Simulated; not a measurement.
Results of a calculation; reference values are marked as such.
Cf, configuration [Rn] 5f10 7s2. Code: a radial shooting solver on a logarithmic mesh with Libxc functionals. Model: Dirac Kohn-Sham, PBE, spin-unpolarised, spherical densities, point nucleus; open shells fill j = l - 1/2 first.

Radial electron density D(r) = 4 pi r^2 rho(r):

```
   r/bohr * D(r) (the largest magnitude, 193, reaches the edge; | marks zero)
 0.001949 |                   *
 0.002706 |                          *
 0.003787 |                                  *
 0.005299 |                                         *
 0.007356 |                                            *
  0.01029 |                                          *
   0.0144 |                                       *
     0.02 |                                        *
  0.02798 |                                                *
  0.03884 |                                                      *
  0.05436 |                                               *
  0.07606 |                                             *
   0.1056 |                                                     *
   0.1478 |                                          *
   0.2068 |                                   *
    0.287 |                                      *
   0.4016 |                    *
    0.562 |             *
   0.7802 |          *
    1.092 |     *
    1.528 |  *
    2.121 |*
    2.968 *
    4.153 *
    5.765 *
    8.067 *
    11.29 *
```

D(r) has 4 maxima, at r = 0.00772, 0.0382, 0.108, 0.263 bohr, and minima at 0.0165, 0.0675, 0.189 bohr, inside which lie 2.11, 10.82, 30.26 electrons.

Cost: the calculation behind this took 0.33 s of wall time on one thread (processor not recorded).
